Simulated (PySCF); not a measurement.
Input for PySCF:
```python
from pyscf import gto, scf, dft

mol = gto.M(
    atom='''
C    -1.153561   -0.849731    0.007850
C    -0.057857    0.220170   -0.206277
C     1.362176   -0.391880   -0.209078
O    -0.194521    1.310222    0.509493
H    -1.025584   -1.277119    0.999685
H    -1.076431   -1.637088   -0.736138
H    -2.138075   -0.392715   -0.042456
H    -0.211267    0.560326   -1.267458
H     1.558059   -0.806909    0.776901
H     1.443173   -1.178534   -0.953400
H     2.101742    0.378909   -0.408049
''',
    basis='6-31g*',
    charge=0,
    spin=1,
    verbose=4,
)

mf = dft.UKS(mol)
mf.xc = 'b3lyp'
mf.kernel()
mf.analyze()
```

Task: Give the HOMO energy at the level B3LYP/6-31G* in PySCF.

Result: -6.77 eV

Task: What is the computed number of basis functions (B3LYP/6-31G*)?

Result: 70

Task: What is the computed dipole moment (B3LYP/6-31G*)?

Result: 1.96 D

Task: Predict the <S^2> from B3LYP/6-31G*.

Result: 0.754

These values belong to the state on which the SCF converged, which isn't shown to be the lowest.
